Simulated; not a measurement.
Values are calculated unless marked as measured or tabulated.
Neutral radium, 88 electrons, occupied as [Hg] 6p5 7s2 7p1 (not the ground configuration). Level of theory: Dirac Kohn-Sham, PBE, spin-unpolarised, spherical densities, finite nucleus; open shells are shared between the two j in proportion to 2j + 1; Fermi nuclear charge, rms radius 5.7211 fm (a radial shooting solver on a logarithmic mesh with Libxc functionals).

Normalised radial functions P(r) = r R(r) (large component), r in bohr:

r,7p3/2
0.0009338,0.0003
0.001307,0.0005
0.001814,0.0009
0.002538,0.0016
0.003524,0.0029
0.004931,0.0051
0.006845,0.0086
0.009579,0.0144
0.0133,0.0224
0.01861,0.0327
0.02583,0.0419
0.03614,0.0438
0.05018,0.0287
0.07021,-0.0087
0.09747,-0.0507
0.1364,-0.0560
0.1893,0.0055
0.2649,0.0810
0.3678,0.0548
0.5147,-0.0742
0.7145,-0.1276
0.9998,0.0097
1.388,0.1896
1.942,0.1838
2.696,-0.0519
3.773,-0.3451
5.237,-0.4689
7.329,-0.3578
10.17,-0.1716
14.24,-0.0466
19.76,-0.0066

7p3/2: eigenvalue -1.771 eV, 5 radial nodes at r = 0.0658, 0.185, 0.429, 0.984, 2.54 bohr, <r> = 6.09 bohr, 90 % of the charge inside 8.93 bohr.

Run time: the calculation behind this took 0.23 s of wall time on one thread (processor not recorded).
